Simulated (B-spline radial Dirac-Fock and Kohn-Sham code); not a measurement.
**Md⁺: L3-M45M45 lines in intermediate coupling**

System: the Md⁺ ion in the configuration 1s2 2s2 2p6 3s2 3p6 3d10 4s2 4p6 4d10 4f14 5s2 5p6 5d10 5f12 6s2 6p6 7s2 (not the ground configuration).

Method: Dirac-Fock energy differences between relaxed states, corrected for Breit and QED terms. Computed with an atomic code on a B-spline grid. The two-hole levels come from diagonalising the Coulomb interaction among the jj configurations; intensities are independent-particle Coulomb rates. Kinetic energies are from the vacuum level. The model has no electron correlation. Open outer shells are spectators and are not coupled to the holes.

```tsv
kinetic energy (eV)	J	leading jj holes (weight)	leading LS term (weight)	intensity (%)
11408.5	0	M4M4 (1.00)	³P0 (0.56)	0.5
11442.5	2	M4M4 (1.00)	³F2 (0.65)	2.7
11703.6	4	M4M5 (1.00)	¹G4 (0.83)	47.2
11704.7	1	M4M5 (1.00)	³P1 (1.00)	0.4
11711.2	2	M4M5 (1.00)	³P2 (0.51)	6.1
11725.2	3	M4M5 (1.00)	³F3 (1.00)	8.1
11954.2	0	M5M5 (1.00)	¹S0 (0.56)	1.4
11983.5	2	M5M5 (1.00)	¹D2 (0.48)	7.7
11995.6	4	M5M5 (1.00)	³F4 (0.83)	25.9
```

The strongest line, by its leading LS label ¹G4, lies at 11703.6 eV. The mean weight of the leading component is 1.00 in jj and 0.71 in LS coupling, so jj labels describe these levels better.
